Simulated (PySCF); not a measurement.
# What settings do to a single point of [Nd(CN)2]+

The sound run of [Nd(CN)2]+ (singlet in the valence; each metal's 4f electrons, 3 of them, lie in its core potential, out of spins and levels) uses PySCF 2.14.0, RKS TPSS, Nd lcecp-1-SVP with ECP49, C def2-SVP, N def2-SVP; non-relativistic Hamiltonian with scalar-relativistic core potentials where named; density fitting; no spin-orbit coupling, grid (50, 194), threshold 1e-8 Eh and 55 cycles, at the relaxed geometry:

```xyz
5

Nd   -0.1705    1.2427    0.0000
C     0.0118   -0.0860    1.8962
N     0.1000   -0.7291    2.8824
C     0.0118   -0.0860   -1.8962
N     0.1000   -0.7291   -2.8824
```

There Nd1 has a Mulliken charge of 1.54 e and the dipole about the centre of mass is 8.12 D. Each run below changes one thing and starts from free metal ions and neutral atoms unless it says otherwise; with 55 cycles, smearing, a level shift and second-order steps follow where DIIS fails, and their cycles count. Energy shifts count from the sound run. On f atoms grids over 110 angular points are at least (60, 302).

| change | outcome | cycles | energy shift (eV) | largest force component (eV/Å) | charge on Nd1 (e) | dipole about the centre of mass (D) |
| --- | --- | --- | --- | --- | --- | --- |
| all coordinates × 1.05 | converged | 10 | 0.49 | 4.42 | 1.62 | 8.60 |
| threshold 1e-05 | converged | 7 | 0.0001 | 0.01 | 1.54 | 8.11 |

One further run converged with energy shift (eV) -0.0247, largest force component (eV/Å) 0.03, charge on Nd1 (e) 1.54, dipole about the centre of mass (D) 8.12. Which change was it?
A. grid (40, 110)
B. spin (2S) set to 3, limit 92 cycles
C. N5 put 0.5 Å from Nd1, limit 73 cycles

A.

And the other changes listed?


| change | outcome | cycles | energy shift (eV) | largest force component (eV/Å) | charge on Nd1 (e) | dipole about the centre of mass (D) |
| --- | --- | --- | --- | --- | --- | --- |
| N5 put 0.5 Å from Nd1, limit 73 cycles | not converged | 73 | – | – | – | – |
| spin (2S) set to 3, limit 92 cycles | refused | – | – | – | – | – |

Forces carry noise of the integration grid, about 0.01 to 0.03 eV/Å.

No frequency check is given that shows the relaxed geometry to be a minimum. An lcecp potential fixes the number of 4f electrons, so in runs with it no electron can move into or out of that shell.

Timing: 6 of the runs behind this (PySCF; inputs of 5 atoms; 1 unconverged or failed) lasted 3.1 s to 1.8 min of wall time each (median 10 s), on 2 threads of Arm Neoverse V1. The hosts were shared, so the times are rough.
